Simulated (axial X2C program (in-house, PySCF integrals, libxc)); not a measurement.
Spin–orbit effects down a group: molecules with Si (ions), HF

Calculated with an in-house all-electron X2C program for linear molecules (integrals from PySCF), spin-free (one-electron X2C) or two-component (2c: spin–orbit coupling with atomic mean-field Coulomb and Gaunt terms, which also bring small scalar terms), in Dyall basis sets with cores contracted in-house; open shells are unrestricted.

Basis sets: At dyall-acv3z, Br dyall-acv3z, Cl dyall-av3z, F dyall-av3z, I dyall-acv3z, Si dyall-av3z.

```
molecule  spin-free state  Re (Å)  ωe (cm⁻¹)  De (eV)  2c state  Re 2c (Å)  ωe 2c (cm⁻¹)  De 2c (eV)
    SiF⁻   M_S = 1, Λ = 0   1.672      703.8     3.44     Ω = 1      1.672         703.9        3.44
   SiCl⁻   M_S = 1, Λ = 0   2.289      334.8     1.54     Ω = 1      2.290         334.6        1.54
   SiBr⁻   M_S = 1, Λ = 0   2.493      250.2     1.25     Ω = 1      2.494         249.9        1.25
    SiI⁻   M_S = 1, Λ = 0   2.764      200.3     0.98     Ω = 1      2.767         199.5        0.98
   SiAt⁻   M_S = 1, Λ = 0   2.872      182.6     0.91     Ω = 1      2.897         177.9        0.91
```

Fragments in 2c: Si + F-, Cl- + Si, Br- + Si, I- + Si, At- + Si. Each entry is the lowest single determinant of a limited PBE0 search at one distance. De goes to single-determinant-based atoms at the same level (for ions the charge split of lowest energy) and is withheld (n/a) where an atom does not fit its ground term or J level. Main or longest-lived isotopes. One determinant is a doubtful description, or other states lie close, for SiF⁻, SiCl⁻, SiBr⁻, SiI⁻, SiAt⁻; these need not be ground states, and all values refer to the states named. Some open-shell Ω = 0 determinants are out of reach, so the Ω given for SiF⁻, SiCl⁻, SiBr⁻, SiI⁻, SiAt⁻ need not be the lowest component. With several unpaired electrons the Ω given is that of one determinant, not necessarily of the lowest component. Some light 2c atoms are not at their ground J level, so De misses part of their lowering (0.04 eV or less).

Time and hardware: 10 timed runs behind this (inputs of 2 atoms) took 1.2 to 13 s of wall time each (median 3.9 s), on one thread of various Arm Neoverse and Intel Xeon processors (where recorded). Some hosts were shared, so the times are rough.
